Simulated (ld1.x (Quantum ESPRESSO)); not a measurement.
thulium (Tm): PAW pseudisation with PBE, scalar-relativistic reference atom.

```
Element                 : thulium (Tm)
Generator               : ld1.x (Quantum ESPRESSO) 7.5
Type                    : PAW
Functional              : PBE
Relativity              : scalar-relativistic
Frozen core             : [Kr] 4d10
Valence charge          : 23
Reference configuration : 4f13 5s2 5p6 5d0 6s2 6p0
Partial waves           : 5s (bound): rcut 1.90, rcutus 2.30 bohr; 6s (bound): rcut 1.90, rcutus 2.30 bohr; 5p (bound): rcut 1.95, rcutus 2.60 bohr; 6p (bound, empty): rcut 1.95, rcutus 2.60 bohr; 5d (bound, empty): rcut 2.55, rcutus 2.80 bohr; 5d channel at 0.65 Ry: rcut 2.55, rcutus 2.80 bohr; 4f (bound): rcut 1.15, rcutus 1.35 bohr; 4f channel at 0.6 Ry: rcut 1.15, rcutus 1.35 bohr
Local potential         : all-electron potential smoothed inside 2.40 bohr (lloc = -1)
Core correction         : a·sin(br)/r model core, default radius (ld1.x builds one for every PAW set, though the input has nlcc=.false.)
Augmentation charge     : PSQ, inside the norm-conserving radii
```

All-electron outer shells of the reference configuration (PBE, scalar-relativistic, ld1.x):

| shell | level (eV) | outermost node (bohr) | outermost maximum (bohr) |
| --- | --- | --- | --- |
| 4p | -326.31 | 0.26 | 0.49 |
| 4d | -171.61 | 0.24 | 0.50 |
| 5s | -53.37 | 0.59 | 1.10 |
| 5p | -26.90 | 0.63 | 1.26 |
| 6s | -3.87 | 1.49 | 3.33 |
| 4f | -3.09 | – | 0.50 |
| 6p | -1.12 | 1.84 | 4.67 |
| 5d | -0.79 | 0.72 | 2.12 |

Results:

```json
{
  "Configuration tests": "test run stopped at test 3 of 7 (negative rho)",
  "Lowest eigenvalue of the overlap operator": "-0.16 (s channel); it is negative, so in a basis up to 400 Ry S is not positive definite and the file is unfit for use",
  "Density cutoff estimated by the generator": "446 Ry"
}
```

The ghost test of this file was not conclusive. Its overlap operator is not positive definite in a basis up to 400 Ry (lowest eigenvalue s -0.16, p -0.10), so the file is unfit for use: the generalised eigenproblem breaks down once the basis is large enough, and its test numbers describe a broken file.

Generation and tests took about 2.4 s on one core of a shared server CPU.
